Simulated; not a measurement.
Two structures of C₂H₁₃NO₄SiTi, singlet, reached by relaxing down either side of one saddle point (PBE0-D4/def2-TZVP). Energies are electronic, without zero-point energy. Computed with an electronic-structure code (basis: def2-TZVPP and def2-QZVPP); correlated methods freeze the cores. Extrapolation: Hartree–Fock as exp(−7.88 √X), correlation as X^−2.97. First:

```xyz
22
angstrom
Si -0.8746 -0.0390 0.2563
N -1.2494 -1.6941 0.1136
C -1.0778 -2.6423 1.1869
C -1.5271 -2.3027 -1.1654
H 1.4279 -0.0425 0.2236
O 0.6875 0.3299 -0.2764
Ti 1.4098 2.4649 -0.1992
O 2.7032 1.4730 0.6813
O 1.2774 2.4574 -2.0019
O 1.7652 4.1536 0.2485
H -1.7218 0.7335 -0.6706
H -0.9894 0.2913 1.6927
H -0.1259 2.5412 0.5581
H -0.9091 -2.1227 2.1322
H -1.9734 -3.2657 1.3024
H -0.2274 -3.3167 1.0127
H -1.7048 -1.5367 -1.9235
H -2.4236 -2.9328 -1.1097
H -0.6978 -2.9343 -1.5129
H 3.4449 1.8952 1.1179
H 1.2915 1.6563 -2.5296
H 1.4950 4.8332 0.8629
```

Second:

```xyz
22
angstrom
Si -1.8624 0.9704 0.7364
N -0.2561 -1.2962 0.2021
C -0.8071 -2.3650 1.0006
C -0.2748 -1.5817 -1.2141
H 0.6845 -1.0692 0.5031
O -0.5013 1.7056 0.1743
Ti 1.2173 1.8973 -0.2522
O 2.1923 0.5662 0.5053
O 1.3890 1.8017 -2.0424
O 1.8513 3.4667 0.3488
H -2.5342 0.1152 -0.2736
H -1.6521 0.2662 2.0258
H -2.8038 2.0957 1.0208
H -0.7072 -2.1258 2.0607
H -1.8750 -2.4698 0.7838
H -0.3324 -3.3419 0.8162
H 0.1887 -0.7627 -1.7682
H -1.3113 -1.6620 -1.5551
H 0.2393 -2.5189 -1.4807
H 2.9523 0.6672 1.0806
H 2.0508 1.3757 -2.5878
H 2.1524 4.2652 -0.0844
```

Q: Which bonds change from the first to the second?

A: C₂H₁₃NO₄SiTi ([CH3][N]([CH3])[SiH2][OH][TiH]([OH])([OH])[OH]) → TiSiH₆O₄ ([OH][Ti]([OH])([OH])[O][SiH3]) + C₂H₇N (CNC); bonds formed: Si1–H13, N2–H5; dative contacts that become bonds: O6–Ti7; bonds broken: Si1–N2, H5–O6, Ti7–H13.

Q: Give the saddle point's structure and its height above each. (An estimate is asked for; the value comes from the calculation.)

A: The calculation gives: 77.2 kJ/mol above the first and 159.0 kJ/mol above the second (CCSD(T) at an estimated basis limit (MP2 extrapolated from triple and quadruple zeta, plus CCSD(T) − MP2 in triple zeta)).
Si1  (-0.920, 0.355, 0.084)
N2  (-0.725, -1.525, 0.118)
C3  (-1.012, -2.196, 1.367)
C4  (-1.245, -2.261, -1.014)
H5  (0.698, -0.840, -0.039)
O6  (0.828, 0.202, -0.078)
Ti7  (1.513, 2.008, -0.237)
O8  (3.268, 1.648, -0.302)
O9  (1.137, 2.783, -1.811)
O10  (1.401, 3.094, 1.191)
H11  (-1.806, 0.435, -1.110)
H12  (-1.540, 0.509, 1.430)
H13  (-0.575, 1.946, -0.001)
H14  (-0.589, -1.640, 2.207)
H15  (-2.093, -2.298, 1.549)
H16  (-0.580, -3.203, 1.379)
H17  (-0.995, -1.754, -1.948)
H18  (-2.340, -2.367, -0.977)
H19  (-0.817, -3.270, -1.054)
H20  (3.985, 1.818, 0.310)
H21  (1.774, 2.944, -2.512)
H22  (0.635, 3.612, 1.447)
(Å)

The search had been set up for a four-centre ligand exchange (forming Si1–O6, N2–H5, breaking Si1–N2, H5–O6); from that guess it ended on this step instead.

T1 diagnostic: at most 0.021.

Labels in which every atom is bracketed show which atoms are joined, not bond orders.

For scale, one of the runs: CCSD(T)/def2-TZVPP, 505 basis functions, launched by `dft run in.yaml --threads 4 --pin off --events-out ev --progress --plain --max-ram 66560MiB --backend cuda --devices 0, --max-vram 37GiB`. Hardware: 4 CPU threads of an AMD EPYC 7R13 and a share of one NVIDIA H100, shared host. Wall time 4.5 min; peak host memory 2.6 GiB.
